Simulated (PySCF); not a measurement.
## SMILES C=C[C@@H]1CO[C@H]1C#N, C₆H₇NO

Geometry:
```
atom   x (Å)   y (Å)   z (Å)
  C1   2.315   0.750   0.037
  C2   1.342  -0.105  -0.220
  C3  -0.037   0.020   0.321
  C4  -0.712  -1.269   0.826
  O5  -1.739  -1.182  -0.163
  C6  -1.177   0.002  -0.735
  C7  -2.053   1.150  -0.688
  N8  -2.725   2.071  -0.616
  H9   2.166   1.605   0.676
 H10   3.300   0.630  -0.379
 H11   1.510  -0.956  -0.868
 H12  -0.113   0.858   1.015
 H13  -0.116  -2.178   0.705
 H14  -1.118  -1.224   1.839
 H15  -0.845  -0.161  -1.770
```

Level of theory: PySCF, TDDFT B3LYP/def2-SVPD circular dichroism and optical rotation, one conformer, gas phase. Geometry: GFN2-xTB.

The molecule is flexible and this is one conformer; a measurement averages over conformers.

Question: Draw the ECD and absorption spectra from the lowest 8 states, each a Gaussian of half-width 0.3 eV at 1/e height.

Answer: 
| E (eV) | λ (nm) | Δε (L mol⁻¹ cm⁻¹) | ε (L mol⁻¹ cm⁻¹) |
| --- | --- | --- | --- |
| 5.65 | 220 | +0.40 | 36.9 |
| 5.75 | 216 | +1.10 | 103 |
| 5.85 | 212 | +2.52 | 236 |
| 5.95 | 208 | +4.77 | 451 |
| 6.05 | 205 | +7.70 | 739 |
| 6.15 | 202 | +10.88 | 1070 |
| 6.25 | 198 | +13.73 | 1390 |
| 6.35 | 195 | +15.46 | 1640 |
| 6.45 | 192 | +15.25 | 1760 |
| 6.55 | 189 | +12.86 | 1890 |
| 6.65 | 187 | +9.20 | 2520 |
| 6.75 | 184 | +5.81 | 4450 |
| 6.85 | 181 | +3.64 | 8260 |
| 6.95 | 178 | +2.26 | 13500 |
| 7.05 | 176 | +0.24 | 18400 |
| 7.15 | 173 | -3.58 | 20800 |
| 7.25 | 171 | -8.67 | 19400 |

Δε uses R in velocity form, ε uses f in length form. Only the states computed contribute, so the short-wavelength end is incomplete.

Timing: a run of the PySCF calculation behind this (15 atoms in its input) needed 52 s on one thread of Arm Neoverse V2, with a peak memory of 0.86 GiB. The host was shared with other jobs.
